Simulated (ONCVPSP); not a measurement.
## PBE ONCV dataset for copper (Cu), scalar-relativistic all-electron reference.

| Quantity | Value |
| --- | --- |
| Element | Cu |
| Generator | ONCVPSP 4.0.1 |
| Type | optimised norm-conserving Vanderbilt (ONCV) |
| Functional | PBE |
| Relativity | scalar-relativistic |
| Frozen core | [Ne] 3s2 |
| Valence charge | 17 |
| Reference configuration | 3p6 3d10 4s0.5 (charge +0.5) |
| Partial waves | 4s: rc 1.55 bohr, ncon 4, nbas 8, qcut 4.3 1/bohr, 2 projectors, debl 1.8 Ha; 3p: rc 0.80 bohr, ncon 3, nbas 6, qcut 12.5 1/bohr, 2 projectors, debl 0.4 Ha; 3d: rc 0.80 bohr, ncon 3, nbas 8, qcut 23.9 1/bohr, local |
| Local potential | the d channel |
| Core correction | none |

All-electron outer shells of the reference configuration (PBE, scalar-relativistic, ld1.x):

| shell | level (eV) | outermost node (bohr) | outermost maximum (bohr) |
| --- | --- | --- | --- |
| 3s | -118.78 | 0.29 | 0.61 |
| 3p | -76.24 | 0.26 | 0.62 |
| 3d | -9.13 | – | 0.60 |
| 4s | -8.10 | 0.89 | 2.19 |

(1) Is a potential produced?

Results:

(1) No. ONCVPSP 4.0.1 stopped with "optimize: ERROR ps0norm > uunorm, code will stop": the continuity conditions at rc already need more norm inside rc than the all-electron wave has, so norm conservation cannot be met. It happened in the s channel.

Timing: the ONCVPSP run behind this lasted 1.2 s of wall time on one thread (processor not recorded).
